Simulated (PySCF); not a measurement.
This PySCF input asks for the NMR shieldings of SMILES [S]1[Ge]([CH2]C)([CH3])[S]CC1, C₅H₁₂GeS₂; the geometry comes from GFN2-xTB.

```python
import basis_set_exchange as bse
import numpy as np
from pyscf import gto, dft
from pyscf.prop import nmr

atoms = """
C    -2.213714   -1.341042    0.146920
C    -2.077603    0.169811    0.236699
Ge   -0.145979    0.779473    0.186053
C     0.050775    2.767212    0.394997
S     1.147135   -0.284838    1.699993
C     1.898180   -1.426060    0.483078
C     2.312165   -0.707045   -0.780463
S     0.877003   -0.003126   -1.670198
H    -3.261341   -1.634187    0.183451
H    -1.695996   -1.820914    0.976704
H    -1.788722   -1.705964   -0.787179
H    -2.594780    0.650725   -0.592247
H    -2.511547    0.541150    1.164348
H    -0.489296    3.276040   -0.396951
H     1.099254    3.046606    0.344737
H    -0.349476    3.074829    1.355433
H     1.183436   -2.220238    0.265513
H     2.770835   -1.849196    0.980388
H     3.009396    0.101562   -0.559673
H     2.775127   -1.404120   -1.478875
"""
names = dict.fromkeys(["C", "Ge", "S", "H"], "pcSseg-1")
basis = {el: gto.basis.parse(bse.get_basis(n, elements=[el], fmt="nwchem")) for el, n in names.items()}
mol = gto.M(atom=atoms, basis=basis, charge=0, verbose=0)
mf = dft.RKS(mol, xc="PBE0")
mf.grids.level = 2
mf.grids.alignment = dft.numint.BLKSIZE   # the property module wants whole blocks of grid points
mf.conv_tol = 1e-9
mf.kernel()

calc = nmr.RKS(mf)   # GIAO
C = mf.mo_coeff
Co = C[:, mf.mo_occ > 0]
resp = mf.gen_response(singlet=True, hermi=2)
def vind(x):   # induced exchange potential for any number of trial vectors
    d = np.einsum("pi,xij,qj->xpq", C, 2 * x.reshape(-1, C.shape[1], Co.shape[1]), Co, optimize=True)
    return np.einsum("xpq,pi,qj->xij", resp(d - d.transpose(0, 2, 1)), C, Co, optimize=True).ravel()
mo1, _ = nmr.rhf.solve_mo1(calc, with_cphf=vind)
sigma = calc.kernel(mo1)
for i, s in enumerate(sigma):   # ppm
    print("%2d %-2s %9.2f" % (i, mol.atom_pure_symbol(i), np.trace(s) / 3))
```

Q: What does it print?

A: 
```
 0 C     177.46
 1 C     164.07
 2 Ge   1158.53
 3 C     176.79
 4 S     601.67
 5 C     143.11
 6 C     144.12
 7 S     609.72
 8 H      30.45
 9 H      30.48
10 H      30.43
11 H      30.42
12 H      30.43
13 H      30.87
14 H      30.92
15 H      30.90
16 H      29.19
17 H      28.65
18 H      29.14
19 H      28.62
```

These numbers come from an equivalent density-fitted implementation of the same equations, which agrees with the script to about 0.01 ppm for H and up to a few tenths of a ppm for heavy atoms, so last digits may differ.

Relativistic effects, spin–orbit coupling among them, are left out; they matter for Ge and for the light atoms bonded to it.

Size and cost of the density-fitted run: 234 basis functions, 35 s wall time on 1 thread of an x86-64 server CPU, shared host.
